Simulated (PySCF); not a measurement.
Geometry (Å), X unknown:
| atom | x | y | z |
| --- | --- | --- | --- |
| F1 | 2.62 | -1.47 | 0.67 |
| P2 | 1.78 | -0.09 | 0.65 |
| F3 | 2.96 | 0.83 | 0.05 |
| X4 | 0.42 | -0.46 | -1.43 |
| Si5 | -1.63 | 0.19 | -0.13 |
| H6 | -1.41 | 1.50 | 0.55 |
| H7 | -1.98 | -0.84 | 0.88 |
| H8 | -2.72 | 0.32 | -1.14 |

Total charge 0, multiplicity 1, PBE0-D3(BJ)/def2-SVP geometry.

GIAO shieldings of the other atoms, PBE, x2c-TZVPall-2c with free s on X and pcSseg-1 elsewhere, two-component X2C with screened spin–orbit coupling, gas phase (PySCF).

| atoms | spin-free (ppm) | with spin–orbit (ppm) |
| --- | --- | --- |
| F1/F3 | 214.8 | 224.0 |
| H6/H7/H8 | 26.39 | 26.68 |

The difference holds spin–orbit coupling and the nuclei's own spin-dependent field terms, which count from fluorine on.

Problem. What is X, and roughly what is its own shielding with spin–orbit coupling?

Solution. X is tellurium (Te); σ = 3917 ppm at X4. The compound is `FP(F)[Te][SiH3]`, F2H3PSiTe.

Timing: of two timed runs behind this (inputs of 8 atoms), the shorter took 21 s of wall time and the longer 78 s, on one thread of Arm Neoverse V1. The hosts were shared, so the times are rough.
